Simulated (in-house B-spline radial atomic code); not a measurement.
Successive ionisation energies of moscovium; each step leads to the configuration of the next row (after the last: [Kr] 4d5). Dirac energy differences include first-order Breit, QED and recoil terms. NIST's values go from ground level to ground level; the uncertainty of those that are theory runs from under 0.1 % in few-electron ions to several per cent in heavy many-electron ones. Computed with a radial B-spline atomic code at the basis-set limit: Dirac-Hartree-Fock, average of the configuration, finite nuclei.

For ions that NIST doesn't list, the configuration is carried over from the isoelectronic series.

| ion | configuration | ionisation energy (eV) | highest orbital | largest mean radius (bohr) |
| --- | --- | --- | --- | --- |
| Mc66+ | [Kr] 4d10 4f3 | 4493.2 | 4f7/2 | 0.24087 |
| Mc67+ | [Kr] 4d10 4f2 | ? | ? | ? |
| Mc68+ | [Kr] 4d10 4f1 | 4708.9 | 4f7/2 | 0.23901 |
| Mc69+ | [Kr] 4d10 | 5318.7 | 4d5/2 | 0.23809 |
| Mc70+ | [Kr] 4d9 | 5418.1 | 4d5/2 | 0.23731 |
| Mc71+ | [Kr] 4d8 | ? | ? | ? |
| Mc72+ | [Kr] 4d7 | 5618.9 | 4d5/2 | 0.23576 |
| Mc73+ | [Kr] 4d6 | 5720.2 | 4d5/2 | 0.23499 |

Fill in the row of Mc67+.

ionisation energy (eV): 4600.6; highest orbital: 4f7/2; largest mean radius (bohr): 0.23994.

Fill in the row of Mc71+.

ionisation energy (eV): 5518.2; highest orbital: 4d5/2; largest mean radius (bohr): 0.23653.

Time and hardware: 9 timed runs behind this took 0.53 to 1.1 s of wall time each (median 0.66 s), on one thread (processor not recorded).
